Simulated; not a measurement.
Input (wB97M-V/def2-TZVPD):

Input:
```yaml
crystal:
  periodic: [false, false, false]
  atoms:
    - {symbol: C, position_ang: [-2.10029410, 0.93471957, 0.71740957]}
    - {symbol: C, position_ang: [-0.97293424, -0.09355503, 0.62843438]}
    - {symbol: C, position_ang: [-1.45303827, -1.38813702, -0.02964645]}
    - {symbol: C, position_ang: [0.22073271, 0.53748080, -0.13170209]}
    - {symbol: C, position_ang: [1.39460887, -0.38892293, -0.15382920]}
    - {symbol: O, position_ang: [2.55988524, 0.35029579, -0.90511020]}
    - {symbol: H, position_ang: [-2.47301529, 1.19170081, -0.27656126]}
    - {symbol: H, position_ang: [-1.77247271, 1.85290218, 1.20726320]}
    - {symbol: H, position_ang: [-2.93375491, 0.52955926, 1.29068653]}
    - {symbol: H, position_ang: [-0.63657070, -0.31978244, 1.64584677]}
    - {symbol: H, position_ang: [-2.33448794, -1.76535175, 0.48795424]}
    - {symbol: H, position_ang: [-1.73201159, -1.21722637, -1.07234679]}
    - {symbol: H, position_ang: [-0.70535993, -2.18380423, -0.00123284]}
    - {symbol: H, position_ang: [-0.08545140, 0.77574463, -1.15294460]}
    - {symbol: H, position_ang: [0.49543253, 1.46937545, 0.37394701]}
    - {symbol: H, position_ang: [1.80219480, -0.62895454, 0.82537808]}
    - {symbol: H, position_ang: [1.27239518, -1.27089580, -0.77325860]}
    - {symbol: H, position_ang: [3.41592124, -0.11692575, -0.89191872]}
    - {symbol: H, position_ang: [2.67364887, 1.27177981, -0.60592852]}
basis:
  gaussian:
    orbitals: def2-TZVPD
hamiltonian:
  xc: {name: wB97M-V}
total_charge: 1
output: {forces: true}
```

Output:

```
Functional definition: wB97M-V
integrals: 0.47 GiB planned
1717 factors; their error is unknown
integrals: 0.51 GiB planned
725 factors; integrals over basis functions are off by at most 6.7e-6 eV
0.58 GiB of the device are held for the grids
2.39 GiB of device memory are held for the factors and their scratch space
mean field: 3.60 GiB planned
mean field evaluation 1: about -7422.7388 eV, gradient 7.7e1 eV
mean field evaluation 2: about -7427.4540 eV, gradient 6.2e1 eV
mean field evaluation 4: about -7435.4816 eV, gradient 2.6e0 eV
mean field evaluation 8: about -7435.5065 eV, gradient 2.0e-1 eV
mean field evaluation 16: about -7435.4454 eV, gradient 1.2e-2 eV
mean field -7435.44536301 eV, -273.2475771646 hartree, gradient 4.7e-5 eV, S^2 0.000000; 0 other end points of the search recorded, 0 dependent functions left out
the calculation of the forces begins
reference -7435.44543412 eV, -273.2475797781 hartree; 25, 25 occupied and 317, 317 virtual orbitals, 1717 factors
Total energy: -7435.44543412 eV, -273.2475797781 hartree
Atom 0 at    -2.100294     0.934720     0.717410 Å, force     0.051516    -0.052810    -0.014453 eV/Å
Atom 1 at    -0.972934    -0.093555     0.628434 Å, force     0.056271     0.024137    -0.039697 eV/Å
Atom 2 at    -1.453038    -1.388137    -0.029646 Å, force     0.030559     0.069112     0.008418 eV/Å
Atom 3 at     0.220733     0.537481    -0.131702 Å, force    -0.118828     0.004822     0.032223 eV/Å
Atom 4 at     1.394609    -0.388923    -0.153829 Å, force     0.167068     0.032733    -0.067103 eV/Å
Atom 5 at     2.559885     0.350296    -0.905110 Å, force    -0.150780    -0.052062     0.077194 eV/Å
Atom 6 at    -2.473015     1.191701    -0.276561 Å, force     0.011545    -0.012080    -0.000758 eV/Å
Atom 7 at    -1.772473     1.852902     1.207263 Å, force     0.004148    -0.014939    -0.006843 eV/Å
Atom 8 at    -2.933755     0.529559     1.290687 Å, force     0.014225     0.001462    -0.011498 eV/Å
Atom 9 at    -0.636571    -0.319782     1.645847 Å, force     0.004546    -0.000624    -0.001333 eV/Å
Atom 10 at    -2.334488    -1.765352     0.487954 Å, force     0.012567     0.012364    -0.001172 eV/Å
Atom 11 at    -1.732012    -1.217226    -1.072347 Å, force     0.002251     0.015357     0.004594 eV/Å
Atom 12 at    -0.705360    -2.183804    -0.001233 Å, force    -0.002026     0.004532     0.004586 eV/Å
Atom 13 at    -0.085451     0.775745    -1.152945 Å, force    -0.004652    -0.008656    -0.010635 eV/Å
Atom 14 at     0.495433     1.469375     0.373947 Å, force     0.005009     0.000141     0.003217 eV/Å
Atom 15 at     1.802195    -0.628955     0.825378 Å, force    -0.011299     0.002560    -0.001800 eV/Å
Atom 16 at     1.272395    -1.270896    -0.773259 Å, force    -0.010812    -0.004412     0.000596 eV/Å
Atom 17 at     3.415921    -0.116926    -0.891919 Å, force    -0.065606     0.036842     0.024207 eV/Å
Atom 18 at     2.673649     1.271780    -0.605929 Å, force     0.004299    -0.058478     0.000256 eV/Å
Dipole moment:     1.782404     0.161505    -0.258900 e Å
```

It need not be the lowest isomer of its formula.
